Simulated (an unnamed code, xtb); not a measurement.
Stretching the Mg1–H2 bond in H2Mg (SMILES [MgH2]) (multiplicity 1 held, fragments rigid). Energies count from the point at 1.700 Å.
Geometry at that point (charge 0, multiplicity 1):
```xyz
3

Mg     0.0000     0.0000     0.0000
H      0.0000     0.0000    -1.6998
H      0.0000     0.0000     1.6998
```

R- and RO- levels are restricted; in cc, def2 and unpolarised 6-31G sets they are followed outwards from rest. Unrestricted levels (U-) break spin symmetry where that is lower. Active spaces are followed from a long bond inwards. Curves can end on different states.

Correlated levels freeze the cores.

Codes used: unnamed code; xtb for the GFN methods.  The GFN methods have no spin term and hold the electronic entropy of 300 K.

```json
[
 {"level": "GFN2-xTB", "energy at R = 5.439 Å (kJ/mol)": "372.7"},
 {"level": "U-PBE/def2-TZVPP", "energy at R = 5.439 Å (kJ/mol)": "285.4"},
 {"level": "R-wB97X-V/def2-TZVPP", "energy at R = 5.439 Å (kJ/mol)": "?"},
 {"level": "U-MP2/def2-TZVPP", "energy at R = 5.439 Å (kJ/mol)": "284.2"},
 {"level": "U-SCS-MP2/def2-TZVPP", "energy at R = 5.439 Å (kJ/mol)": "298.0"},
 {"level": "R-CCSD/def2-TZVPP", "energy at R = 5.439 Å (kJ/mol)": "314.9"},
 {"level": "U-CCSD/def2-TZVPP", "energy at R = 5.439 Å (kJ/mol)": "301.3"},
 {"level": "R-CCSDT(Q)/def2-TZVPP", "energy at R = 5.439 Å (kJ/mol)": "300.5"},
 {"level": "SC-NEVPT2 on CASSCF(2,2)/def2-TZVPP", "energy at R = 5.439 Å (kJ/mol)": "285.4"}
]
```

At this length R-CCSD ends too high (314.9 kJ/mol, against 301.3 for U-CCSD and 300.5 for R-CCSDT(Q)): this is a failure of CCSD on a closed-shell reference for a broken bond, not the bond's true energy.

Question: Complete the blanks.

Answer: 
- R-wB97X-V/def2-TZVPP, energy at R = 5.439 Å (kJ/mol): 520.1

This lies far above the bond's true energy, because a restricted determinant cannot separate into the two radicals HMg and H.

Doubts at one or more of the structures used: a spin-contaminated determinant (U-PBE/def2-TZVPP, U-MP2/def2-TZVPP, U-SCS-MP2/def2-TZVPP, U-CCSD/def2-TZVPP); a restricted determinant that unrestricted orbitals would lower (R-wB97X-V/def2-TZVPP, R-CCSD/def2-TZVPP, R-CCSDT(Q)/def2-TZVPP); other coupled-cluster roots lie near (R-CCSD/def2-TZVPP, R-CCSDT(Q)/def2-TZVPP); T1 above 0.05 (R-CCSD/def2-TZVPP, R-CCSDT(Q)/def2-TZVPP).
